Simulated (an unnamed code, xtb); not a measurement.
One start, two levels: Si(OH)4 (intended: SMILES O[Si](O)(O)O), torsions set: O1-Si2-O3-H7 = 60 deg, O1-Si2-O4-H8 = 120 deg.

```xyz
9

O     -1.4363     0.1959    -0.6889
Si    -0.0094    -0.0007     0.0617
O     -0.3169    -0.0015     1.6575
O      0.6367    -1.3743    -0.5195
O      1.0847     1.1714    -0.1973
H     -2.0637     0.8108    -0.3193
H     -0.9005    -0.6682     2.0069
H      1.4797    -1.3302    -0.9609
H      1.5254     1.1967    -1.0403
```
Charge 0, spin multiplicity 1.

With GFN2-xTB as run in xtb 6.7.1 the first stationary point (minimum) lies 7.87 kcal/mol below the start; the intended bonds are there; point group S4.

Question: What does B3LYP (VWN5)/def2-TZVP, restricted as run in the unnamed code give from the same start?

Answer: The same connectivity: the first stationary point (minimum) lies 4.06 kcal/mol below the start; the intended bonds are there; point group S4.
Bonds (Å): O1–Si2 1.637, O1–H6 0.960, Si2–O3 1.637, Si2–O4 1.637, Si2–O5 1.637, O3–H7 0.960, O4–H8 0.960, O5–H9 0.960; angles (°): Si2–O1–H6 117.0, O1–Si2–O3 113.1, O1–Si2–O4 102.5, O1–Si2–O5 113.1, O3–Si2–O4 113.1, O3–Si2–O5 102.5, O4–Si2–O5 113.1, Si2–O3–H7 117.0, Si2–O4–H8 117.0, Si2–O5–H9 117.0. B3LYP (VWN5): Another start of this set ends 2.08 kcal/mol lower at this level (same bonds; that end against this one: another conformation or arrangement; S4). Bonds are judged by distance (1.2 times the sum of covalent radii, 1.32 for bridging hydrogen, 1.5 where pieces are held stiffly; atoms across a flat four-ring of two O, N, S or halogen bridges, and doubly bridged s-block atoms, are not joined).
